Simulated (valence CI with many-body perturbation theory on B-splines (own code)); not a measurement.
Cm XCI in three bases

Calculated by relativistic CI+MBPT: four valence electrons over a frozen Dirac-Fock core [He], radial functions for each j: 9 s, 9 p, 8 d, 6 f, 3 g, 1 h, with the one-electron correlation potential Σ1 (screened to all orders), the two-electron term Σ2, the three-electron term Σ3, Breit, model QED; selected single and double excitations, second order for the rest (own B-spline code, finite nucleus).

The last digits are not significant, and no measured levels were compared; by estimate large intervals hold to a few tenths of a per cent, small ones and those within an open d or f shell to about a per cent.

The reference run has the lowest level (2s^2 2p1/2^2) J=0 and an ionisation energy of 34587.3 eV. Its largest variational space holds 20000 state functions.

Levels are named by their leading jj configuration (3d3/2^4 stands for four electrons in 3d with j = 3/2), which in mixed levels can hold well under half, so a name can repeat and another be missing. Letters in brackets count levels of one name in rising energy.

Changed runs:
A. basis 6 s, 6 p, 5 d, 3 f, 1 g
B. basis 5 s, 5 p, 4 d, 2 f

Excitation energies of the reference run in Ry, and shifts in cm⁻¹:

| Level | Reference | A | B |
| --- | --- | --- | --- |
| (2s^2 2p1/2 2p3/2) J=1 | 362.67 | +493 | +247 |
| (2s^2 2p1/2 2p3/2) J=2 | 363.81 | +747 | +774 |
| (2s 2p1/2^2 2p3/2) J=2 | 397.63 | +405 | -309 |
| (2s 2p1/2^2 2p3/2) J=1 | 407.03 | +421 | -10 |
| (2s^2 2p3/2^2) J=2 | 730.81 | +865 | +548 |
| (2s^2 2p3/2^2) J=0 | 737.68 | +683 | +526 |
| (2s 2p1/2 2p3/2^2) J=2 [a] | 757.88 | +549 | -500 |
| (2s 2p1/2 2p3/2^2) J=3 | 761.22 | +1175 | +558 |
| (2s 2p1/2 2p3/2^2) J=0 | 769.17 | +345 | -377 |
| (2s 2p1/2 2p3/2^2) J=1 [a] | 771.50 | +895 | +276 |
| (2s 2p1/2 2p3/2^2) J=2 [b] | 771.75 | +1040 | +697 |
| (2s 2p1/2 2p3/2^2) J=1 [b] | 772.29 | +834 | +263 |
| Ionisation energy (eV) | 34587.3 | +0.095 | +0.004 |

Timing: 3 timed runs behind this took 8.4 to 32 s of wall time each, on one thread of Arm Neoverse N1. The hosts were shared, so the times are rough.
